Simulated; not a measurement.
Reactions of C2H8AlBO3, SMILES `[CH3][Al]([CH3])[O]B(O)O`.

Calculated with an electronic-structure code (gas phase, PBE0-D4/def2-TZVP geometries, no zero-point term in ΔE). CBS: MP2 limit from def2 TZ/QZ plus the TZ coupled-cluster correction, frozen cores. This one scheme is used for every species. Functionals use def2-TZVPP. def2 core potentials past Kr. For Se, Te outer-core shells are correlated without core-valence functions, which leaves a few kJ/mol of doubt a bond. Scalar relativity is left out up to krypton. One conformer a species, not always the lowest.

| reaction | ωB97X-V (kJ/mol) | MP2/CBS(def2) (kJ/mol) | PBE0-D4 (kJ/mol) |
| --- | --- | --- | --- |
| `[CH3][Al]([CH3])[O]B(O)O` + HCl → `OB(O)Cl` + `[CH3][Al]([CH3])[OH]` | 47 | 43 | 44 |
| `[CH3][Al]([CH3])[O]B(O)O` + `FC(F)(F)[TeH]` → `OB(O)[Te]C(F)(F)F` + `[CH3][Al]([CH3])[OH]` | 84 | 72 | 79 |
| `[CH3][Al]([CH3])[O]B(O)O` + `C[SeH]` → `C[Se]B(O)O` + `[CH3][Al]([CH3])[OH]` | 79 | 67 | 73 |
| `[CH3][Al]([CH3])[O]B(O)O` + H₂ → `[CH3][AlH][CH3]` + `OB(O)O` | 131 | 143 | 127 |
| `[CH3][Al]([CH3])[O]B(O)O` + `FC(F)(F)[SeH]` → `OB(O)[Se]C(F)(F)F` + `[CH3][Al]([CH3])[OH]` | 75 | 67 | 71 |
| `[CH3][Al]([CH3])[O]B(O)O` + `[SiH3][TeH]` → `OB(O)[Te][SiH3]` + `[CH3][Al]([CH3])[OH]` | 95 | 79 | 87 |
| `[CH3][Al]([CH3])[O]B(O)O` + HCl → `[CH3][Al]([CH3])[Cl]` + `OB(O)O` | -27 | -29 | -32 |
| `[CH3][Al]([CH3])[O]B(O)O` + `C#C` → `C#[C][Al]([CH3])[CH3]` + `OB(O)O` | 83 | 83 | 77 |

(1) Give the CCSD(T)/CBS values in the same order. (Estimate.)

Largest T1 diagnostic: 0.013, for `OB(O)[Te]C(F)(F)F`.

Results:

(1) Computed: 49, 80, 74, 136, 73, 89, -26, 83 kJ/mol.

Wall-clock times of runs on species here (2 to 15 atoms): PBE0-D4/def2-TZVPP single point (18 runs), 0.05 to 10 s each on 2 to 4 threads, plus one NVIDIA H100 GPU for 3 of the runs; PBE0-D4/def2-TZVP vibrational analysis (13 runs), 0.15 s to 4.7 min each on 2 to 4 threads. They ran on various AMD EPYC and Arm Neoverse processors (where recorded). Some hosts and some GPUs were shared with other jobs. The program was a development build.
